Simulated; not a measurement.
Values are calculated unless marked as measured or tabulated.
Species: Lr102+. Configuration: 1s1 (the NIST ground configuration). Code: a radial shooting solver on a logarithmic mesh with Libxc functionals. Model: scalar-relativistic Kohn-Sham, r2SCAN, spin-unpolarised, spherical densities, finite nucleus; meta-GGA in the generalised Kohn-Sham scheme; Fermi nuclear charge, rms radius 5.95 fm (estimated from 0.836 A^(1/3) + 0.57 fm); without spin polarisation the odd electron is poorly described.

Unscreened Slater integrals over Kohn-Sham orbitals (hartree). Empty in this configuration: 2s.

F0(1s,1s): 85.733
F0(1s,2s): 28.707
G0(1s,2s): 3.3552
F0(2s,2s): 19.863

Run time: the run behind this took 0.02 s of wall time on one thread (processor not recorded).
